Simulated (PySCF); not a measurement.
Intended: C$_{2}$H$_{3}$O (SMILES [CH-]1CO1), charge -1, singlet, geometry from GFN2-xTB (in this run its highest filled SCF level lies above zero, so its values depend strongly on the basis, on diffuse functions most of all), PySCF with BLYP/cc-pVDZ, TDA.

Input for PySCF:
```python
from pyscf import gto, scf, dft, tdscf

mol = gto.M(
    atom='''
C     0.127583    0.839095   -0.405871
O     0.013057   -0.004490    0.836683
C     0.012670   -0.632532   -0.405193
H    -0.935522    1.248997   -0.582296
H    -0.913411   -1.197667   -0.639897
H     0.902964   -1.254789   -0.604892
''',
    basis='cc-pvdz',
    charge=-1,
    spin=0,
    verbose=4,
)

mf = dft.RKS(mol)
mf.xc = 'blyp'
mf.kernel()
td = mf.TDDFT_TDA()
td.nstates = 5
td.kernel()
td.analyze()
```

It wrote (shortened):

```
    B. Miehlich, A. Savin, H. Stoll, and H. Preuss,  Chem. Phys. Lett. 157, 200 (1989)
radial grids:
    Treutler-Ahlrichs [JCP 102, 346 (1995); DOI:10.1063/1.469408] (M4) radial grids

becke partition: Becke, JCP 88, 2547 (1988); DOI:10.1063/1.454033
pruning grids: <function nwchem_prune>
grids dens level: 3
symmetrized grids: False
atomic radii adjust function: <function treutler_atomic_radii_adjust>
small_rho_cutoff = 0
Set gradient conv threshold to 3.16228e-05
Initial guess from minao.
tot grids = 71744
init E= -153.303996262411
  HOMO = -0.227851744107548  LUMO = -0.00450501872710829  gap/eV = 6.07757
cycle= 1 E= -152.908155544384  delta_E= 0.396  |g|= 0.778  |ddm|= 2.42
  HOMO = 0.262810317065465  LUMO = 0.279451683575199  gap/eV = 0.45283
cycle= 2 E= -151.100959174517  delta_E= 1.81  |g|= 2.42  |ddm|= 15.3
  HOMO = 0.13019774143992  LUMO = 0.277287582257439  gap/eV = 4.00252
cycle= 3 E= -153.023741637563  delta_E= -1.92  |g|= 0.352  |ddm|= 15.1
  HOMO = 0.109167838750807  LUMO = 0.246779720420263  gap/eV = 3.74461
cycle= 4 E= -153.04425598985  delta_E= -0.0205  |g|= 0.202  |ddm|= 0.507
  HOMO = 0.139587964770717  LUMO = 0.249752362756721  gap/eV = 2.99773
cycle= 5 E= -153.055141598491  delta_E= -0.0109  |g|= 0.0426  |ddm|= 0.333
  HOMO = 0.137753897426416  LUMO = 0.252685911454155  gap/eV = 3.12746
cycle= 6 E= -153.055424803799  delta_E= -0.000283  |g|= 0.0238  |ddm|= 0.0641
  HOMO = 0.139420347423429  LUMO = 0.252323876787612  gap/eV = 3.07226
cycle= 7 E= -153.055563506951  delta_E= -0.000139  |g|= 0.003  |ddm|= 0.0252
  HOMO = 0.139058015124466  LUMO = 0.252400676222703  gap/eV = 3.08421
cycle= 8 E= -153.05556603435  delta_E= -2.53e-06  |g|= 0.000715  |ddm|= 0.00495
  HOMO = 0.139043257777052  LUMO = 0.252348366262723  gap/eV = 3.08319
cycle= 9 E= -153.055566199742  delta_E= -1.65e-07  |g|= 0.000113  |ddm|= 0.00139
  HOMO = 0.139042965213742  LUMO = 0.252344703784715  gap/eV = 3.08310
cycle= 10 E= -153.055566203764  delta_E= -4.02e-09  |g|= 2.06e-05  |ddm|= 0.000267
  HOMO = 0.139044557095656  LUMO = 0.25234528008107  gap/eV = 3.08307
cycle= 11 E= -153.055566203898  delta_E= -1.34e-10  |g|= 3.69e-06  |ddm|= 4.74e-05
  HOMO = 0.139044579284879  LUMO = 0.25234565575367  gap/eV = 3.08308
Extra cycle  E= -153.055566203896  delta_E= 2.1e-12  |g|= 4.34e-06  |ddm|= 1.32e-05
converged SCF energy = -153.055566203896
Traceback (most recent call last):
  File "input.py", line 21, in <module>
  File "site-packages/pyscf/scf/hf.py", line 1813, in __getattr__
AttributeError: 'RKS' object has no attribute 'TDDFT_TDA'
```

**Question.** Why isn't this the intended calculation, and what should change?

**Answer.** The class name is misspelt. The run stops with an error: `AttributeError: 'RKS' object has no attribute 'TDDFT_TDA'`. Mend: TDA.
```diff
 mf.kernel()
-td = mf.TDDFT_TDA()
+td = mf.TDA()
 td.nstates = 5
```
The mended run converges to -153.05557 Eh.
